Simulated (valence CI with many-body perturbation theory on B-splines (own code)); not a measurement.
**Rg XCVII: E2, M1 decay**

Calculated by relativistic CI+MBPT: five valence electrons over a frozen Dirac-Fock core [Ne], a basis of 9 s, 9 p, 8 d, 6 f, 3 g, 1 h functions for each j, with the one-electron correlation potential Σ1, the two-electron term Σ2, the three-electron term Σ3, Breit, model QED; selected CI, second order for the rest (own B-spline code, finite nucleus).

No measured spectrum was set against this ion. As an estimate, large intervals hold to a few tenths of a per cent, small ones and those within an open d or f shell to about a per cent. Among the levels kept, up to 620 cm⁻¹ of a level comes from second order outside the variational space, and about a tenth of that is noise between levels of different J, which matters for small intervals. The start configuration was taken from a lighter ion of the sequence.

Lines 1 to 25 of 25 in falling wavelength, among levels below 316.52 Ry, chosen from the decays that carry over 1 % of a level's rate. Wavelengths and rates use the calculated energies. Electric multipoles are in the length gauge, E1 and E2 with the static RPA response of the core. S is in atomic units (e²a₀⁴ for E2 and M2, e²a₀⁶ for E3), for M1 in squared Bohr magnetons. Weak lines are less certain than strong ones. Lines between different terms over intervals too small for the method are left out, as are lines whose strength nearly cancels.

Levels are named by their leading jj configuration (3d3/2^4 stands for four electrons in 3d with j = 3/2), which in mixed levels can hold well under half, so a name can repeat and another be missing. Letters in brackets count levels of one name in rising energy.

| λ vac (nm) | Upper | Lower | Type | A (s⁻¹) | S (a.u.) |
| --- | --- | --- | --- | --- | --- |
| 2.364 | (3s^2 3p1/2 3p3/2 3d5/2) J=9/2 | (3s^2 3p1/2 3p3/2 3d3/2) J=7/2 | M1 | 8.00e+08 | 3.92e+00 |
| 0.4464 | (3s^2 3p1/2 3p3/2 3d5/2) J=7/2 [a] | (3s^2 3p1/2^2 3d5/2) J=5/2 | M1 | 1.02e+11 | 2.69e+00 |
| 0.4464 | (3s^2 3p1/2 3p3/2 3d5/2) J=7/2 [a] | (3s^2 3p1/2^2 3d5/2) J=5/2 | E2 | 1.92e+09 | 2.44e-05 |
| 0.4435 | (3s^2 3p1/2 3p3/2 3d5/2) J=9/2 | (3s^2 3p1/2^2 3d5/2) J=5/2 | E2 | 1.45e+10 | 2.22e-04 |
| 0.4429 | (3s^2 3p1/2 3p3/2 3d3/2) J=5/2 [a] | (3s^2 3p1/2^2 3d3/2) J=3/2 | M1 | 5.72e+10 | 1.11e+00 |
| 0.4429 | (3s^2 3p1/2 3p3/2 3d3/2) J=5/2 [a] | (3s^2 3p1/2^2 3d3/2) J=3/2 | E2 | 7.04e+09 | 6.42e-05 |
| 0.4426 | (3s^2 3p1/2 3p3/2 3d5/2) J=3/2 [a] | (3s^2 3p1/2^2 3d5/2) J=5/2 | M1 | 6.03e+10 | 7.76e-01 |
| 0.4417 | (3s^2 3p1/2 3p3/2 3d5/2) J=5/2 [a] | (3s^2 3p1/2^2 3d5/2) J=5/2 | M1 | 6.39e+10 | 1.23e+00 |
| 0.4413 | (3s^2 3p1/2 3p3/2^2) J=3/2 | (3s^2 3p1/2^2 3p3/2) J=3/2 | M1 | 1.75e+11 | 2.23e+00 |
| 0.4413 | (3s^2 3p1/2 3p3/2^2) J=3/2 | (3s^2 3p1/2^2 3p3/2) J=3/2 | E2 | 7.73e+09 | 4.62e-05 |
| 0.4411 | (3s^2 3p1/2 3p3/2 3d3/2) J=1/2 [b] | (3s^2 3p1/2^2 3d3/2) J=3/2 | M1 | 7.61e+10 | 4.85e-01 |
| 0.4401 | (3s^2 3p1/2 3p3/2 3d3/2) J=7/2 | (3s^2 3p1/2^2 3d3/2) J=3/2 | E2 | 1.62e+10 | 1.91e-04 |
| 0.4388 | (3s^2 3p1/2 3p3/2^2) J=5/2 | (3s^2 3p1/2^2 3p3/2) J=3/2 | M1 | 2.92e+10 | 5.48e-01 |
| 0.4388 | (3s^2 3p1/2 3p3/2^2) J=5/2 | (3s^2 3p1/2^2 3p3/2) J=3/2 | E2 | 2.73e+10 | 2.38e-04 |
| 0.4346 | (3s^2 3p1/2 3p3/2^2) J=1/2 | (3s^2 3p1/2^2 3p3/2) J=3/2 | M1 | 9.01e+10 | 5.48e-01 |
| 0.4346 | (3s^2 3p1/2 3p3/2^2) J=1/2 | (3s^2 3p1/2^2 3p3/2) J=3/2 | E2 | 2.02e+10 | 5.60e-05 |
| 0.4344 | (3s^2 3p1/2 3p3/2 3d5/2) J=3/2 [b] | (3s^2 3p1/2^2 3d5/2) J=5/2 | M1 | 5.70e+10 | 6.93e-01 |
| 0.3510 | (3s 3p1/2^2 3p3/2 3d3/2) J=5/2 [a] | (3s^2 3p1/2^2 3p3/2) J=3/2 | E2 | 2.34e+10 | 6.68e-05 |
| 0.3499 | (3s 3p1/2^2 3d3/2^2) J=3/2 | (3s^2 3p1/2^2 3d3/2) J=3/2 | E2 | 2.05e+10 | 3.85e-05 |
| 0.3491 | (3s 3p1/2^2 3p3/2 3d3/2) J=7/2 | (3s^2 3p1/2^2 3p3/2) J=3/2 | E2 | 3.80e+10 | 1.41e-04 |
| 0.3481 | (3s 3p1/2^2 3d3/2^2) J=5/2 | (3s^2 3p1/2^2 3d3/2) J=3/2 | E2 | 7.70e+10 | 2.11e-04 |
| 0.3444 | (3s 3p1/2^2 3d3/2^2) J=1/2 | (3s^2 3p1/2^2 3d3/2) J=3/2 | E2 | 5.70e+10 | 4.93e-05 |
| 0.3029 | (3s 3p1/2^2 3p3/2 3d5/2) J=7/2 [a] | (3s^2 3p1/2^2 3p3/2) J=3/2 | E2 | 7.38e+10 | 1.34e-04 |
| 0.3022 | (3s 3p1/2^2 3p3/2 3d5/2) J=3/2 [a] | (3s^2 3p1/2^2 3p3/2) J=3/2 | E2 | 1.44e+11 | 1.30e-04 |
| 0.2996 | (3s 3p1/2^2 3p3/2 3d5/2) J=1/2 | (3s^2 3p1/2^2 3p3/2) J=3/2 | E2 | 1.24e+11 | 5.34e-05 |

Time and hardware: the run behind this took 3.8 min of wall time on one thread of Intel Xeon Platinum 8259CL (Skylake/Cascade Lake). The host was shared, so the time is rough.
